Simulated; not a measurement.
```yaml
crystal:
  periodic: [false, false, false]
  atoms:
    - {symbol: In, position_ang: [-1.809961, 1.802369, -1.665080]}
    - {symbol: In, position_ang: [1.809475, -1.799933, -1.661691]}
    - {symbol: In, position_ang: [-1.803208, -1.809756, 1.664181]}
    - {symbol: In, position_ang: [1.795112, 1.805708, 1.668180]}
    - {symbol: P, position_ang: [-2.803574, -0.010331, -0.005714]}
    - {symbol: P, position_ang: [0.011462, -2.803982, 0.007300]}
    - {symbol: P, position_ang: [-0.005613, 2.804158, -0.001292]}
    - {symbol: P, position_ang: [2.804503, 0.010978, -0.001103]}
    - {symbol: H, position_ang: [-3.038244, 3.023703, -1.819904]}
    - {symbol: H, position_ang: [-0.935167, 0.935585, -2.881702]}
    - {symbol: H, position_ang: [3.038389, -3.019945, -1.821405]}
    - {symbol: H, position_ang: [0.931079, -0.931330, -2.874353]}
    - {symbol: H, position_ang: [-3.023974, -3.038810, 1.817100]}
    - {symbol: H, position_ang: [-0.939727, -0.933705, 2.882129]}
    - {symbol: H, position_ang: [0.921435, 0.926769, 2.876734]}
    - {symbol: H, position_ang: [3.015365, 3.033538, 1.834354]}
    - {symbol: H, position_ang: [-3.753236, -0.730289, -0.801221]}
    - {symbol: H, position_ang: [-3.771349, 0.696538, 0.779570]}
    - {symbol: H, position_ang: [-0.694544, -3.771882, -0.778672]}
    - {symbol: H, position_ang: [0.731722, -3.753395, 0.802763]}
    - {symbol: H, position_ang: [0.711686, 3.758208, -0.793959]}
    - {symbol: H, position_ang: [-0.717813, 3.767497, 0.784641]}
    - {symbol: H, position_ang: [3.753456, 0.733591, -0.795040]}
    - {symbol: H, position_ang: [3.772736, -0.695275, 0.784196]}
basis:
  gaussian: {orbitals: def2-TZVP}
magnetization: {spin_polarized: true, initial_magnetization: 2}
hamiltonian: {xc: pbe0, dispersion: d4}
scf: {omitted_lower_state_checks: [starts]}
output: {orbitals: {seedname: orbitals}}
```

```sh
$ dft run in.yaml --threads 4 --pin off --events-out ev --progress --plain --max-ram 6963MiB
```

**Question.** Does this run fit into the memory that it is given?

**Answer.** No. It has 444 basis functions, and the program plans for 8 GiB where 7 GiB are given.

Timing: the PBE0-D4/def2-TZVP single point behind this (24 atoms in its input) lasted 14 s of wall time on 4 threads of Arm Neoverse V1. The host was shared, and the program was a development build.
